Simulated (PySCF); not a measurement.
## Radial density of Rn⁺ (radon, charge +1)

UHF, [Xe] 4f14 5d10 6s2 6p5, 2P determinant. Computed with PySCF 2.14 in aug-cc-pVTZ-DK3, with the spin-free X2C one-electron Hamiltonian (Gaussian nucleus).

```
r (bohr)  4πr²ρ (e/bohr)  4πr²(ρα − ρβ)
  0.0135           115.4         0.0052
  0.0227           110.6         0.0129
  0.0382           158.0         0.0126
  0.0642           143.4        -0.0047
   0.108           146.6         0.0201
   0.182           115.3        -0.0001
   0.306           107.1         0.0440
   0.514           51.98         0.0329
   0.865           27.63         0.0280
    1.45           8.844         0.3030
    2.45           3.256         0.5064
    4.12          0.2976         0.0451
    6.92        0.001862         0.0002
```

Densities and radii are taken from the X2C orbitals without a picture-change correction, which distorts them close to the nucleus.

Spin-orbit coupling, absent here, splits the open shell strongly.

Q: Where is the radial spin density 4πr²(ρα − ρβ) most negative, and why is it negative at all?

A: Around r = 0.0642 bohr, down to -0.0047 e/bohr: exchange with the open shell polarises the paired shells in an unrestricted calculation.
